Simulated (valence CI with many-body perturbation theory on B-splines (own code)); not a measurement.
Values are calculated unless marked as measured or tabulated.
**Pa LXXI: magnetic and hyperfine properties of the levels**

Level of theory: valence CI with perturbative core correlation (CI+MBPT): three valence electrons over a frozen Dirac-Fock core [Ar], radial functions for each j: 9 s, 9 p, 10 d, 8 f, 5 g, 3 h, 1 i, with the one-electron correlation potential Σ1 (screened to all orders), the two-electron term Σ2, the three-electron term Σ3, Breit, model QED; selected single and double excitations, second order for the rest (own B-spline code, finite nucleus).

The last digits are not significant, and no measured levels were compared; by estimate large intervals hold to a few tenths of a per cent, small ones and those within an open d or f shell to about a per cent. The list stops below the first excitations out of the core. Only levels of the ground parity were solved; by the run's estimate the other parity begins above the list, which can be wrong where configurations are misplaced.

A/g_I is the dipole constant over the nuclear g factor μ/I (μ in nuclear magnetons, uniformly magnetised nucleus), B/Q the quadrupole constant per barn. Both hold the static response of the core; the bare values leave it out. Large factors of s and p1/2 electrons are usually good to 5 to 10 %; those of open d and f shells near neutrality can be off by tens of per cent, and small factors of p3/2, d and f electrons come from cancelling terms and can be off by a factor of two or in sign, in half-filled shells by more. B is blank for J = 1/2, where it vanishes, and for nearly pure S terms. Energies count from the lowest level.

Levels are named by their leading jj configuration (3d3/2^4 stands for four electrons in 3d with j = 3/2), which in mixed levels can hold well under half, so a name can repeat and another be missing. Letters in brackets count levels of one name in rising energy.

```json
{"Level": "(3d3/2^3) J=3/2", "E (cm⁻¹)": "0", "g": "0.748", "A/g_I (MHz)": "229000", "A/g_I bare": "228000", "B/Q (MHz/b)": "-157000", "B/Q bare": "-158000"}
{"Level": "(3d3/2^2 3d5/2) J=5/2 [a]", "E (cm⁻¹)": "1488400", "g": "1.051", "A/g_I (MHz)": "128000", "A/g_I bare": "129000", "B/Q (MHz/b)": "-84600", "B/Q bare": "-85300"}
{"Level": "(3d3/2^2 3d5/2) J=3/2", "E (cm⁻¹)": "1551000", "g": "1.140", "A/g_I (MHz)": "103000", "A/g_I bare": "104000", "B/Q (MHz/b)": "-20200", "B/Q bare": "-20200"}
{"Level": "(3d3/2^2 3d5/2) J=9/2", "E (cm⁻¹)": "1579800", "g": "1.012", "A/g_I (MHz)": "147000", "A/g_I bare": "148000", "B/Q (MHz/b)": "172000", "B/Q bare": "173000"}
{"Level": "(3d3/2^2 3d5/2) J=7/2", "E (cm⁻¹)": "1592500", "g": "1.018", "A/g_I (MHz)": "143000", "A/g_I bare": "143000", "B/Q (MHz/b)": "72600", "B/Q bare": "72800"}
{"Level": "(3d3/2^2 3d5/2) J=1/2", "E (cm⁻¹)": "1607800", "g": "1.757", "A/g_I (MHz)": "-109000", "A/g_I bare": "-104000", "B/Q (MHz/b)": "", "B/Q bare": ""}
{"Level": "(3d3/2^2 3d5/2) J=5/2 [b]", "E (cm⁻¹)": "1871000", "g": "1.188", "A/g_I (MHz)": "87900", "A/g_I bare": "89500", "B/Q (MHz/b)": "271000", "B/Q bare": "272000"}
```

Q: Take the isotope of mass number 231, with I = 3/2, μ = 1.99 μN and Q = -1.72 b. What is the hyperfine structure of (3d3/2^2 3d5/2) J=5/2 [b]?

A: From the table A = 117000 MHz, B = -466000 MHz. Shifts from the centre of gravity in MHz: F = 1: -940000, F = 2: -334000, F = 3: 227000, F = 4: 322000.

Run time: the run behind this took 34 s on one thread of Arm Neoverse V1. The host was shared, so the time is rough.
